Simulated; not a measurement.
All-electron atom: the nickel ion Ni2+ in [Ne] 3s2 3p5.5 3d8 4d0.5 (fractional occupations, a model configuration). All-electron calculation, non-relativistic Kohn-Sham, exchange-only B88, spin-polarised, spherical densities, point nucleus; open shells are filled with parallel spins first. Program: a radial shooting solver on a logarithmic mesh with Libxc functionals.

Normalised radial functions P(r) = r R(r), r in bohr:

```
   r/bohr * 3s up, o 3p up, + 3p down (the largest magnitude, 1.29, reaches the edge; | marks zero, & curves that meet)
 0.002068                             &*
 0.002737                             & *
  0.00365                             & *
 0.004829                             &  *
 0.006441                             &   *
 0.008591                             &    *
  0.01137                             |&    *
  0.01516                             |&     *
  0.02006                             | &     *
  0.02676                             |  &    *
   0.0354                             |   &   *
  0.04722                             |     &
  0.06247                             | *     &
  0.08332                          *  |          &
   0.1111                    *        |            &
    0.147               *             |            &
   0.1961               *             |         &
   0.2595                      *      | &
   0.3461                   o+        |     *
   0.4579         &                   |                   *
   0.6108   o+                        |                          *
   0.8081     &                       |                       *
    1.078             &               |              *
    1.438                     &       |      *
    1.902                          &  | *
    2.537                            &*
    3.357                             &
    4.477                             &
    5.924                             &
    7.901                             &
    10.45                             &
    13.94                             &
```

3s up: eigenvalue -134.27 eV, 2 radial nodes at r = 0.0718, 0.304 bohr, <r> = 0.746 bohr, 90 % of the charge inside 1.12 bohr. 3p up: eigenvalue -96.902 eV, 1 radial node at r = 0.273 bohr, <r> = 0.776 bohr, 90 % of the charge inside 1.20 bohr. 3p down: eigenvalue -93.524 eV, 1 radial node at r = 0.273 bohr, <r> = 0.780 bohr, 90 % of the charge inside 1.20 bohr.

The calculation behind this took 0.16 s of wall time on one thread (processor not recorded).
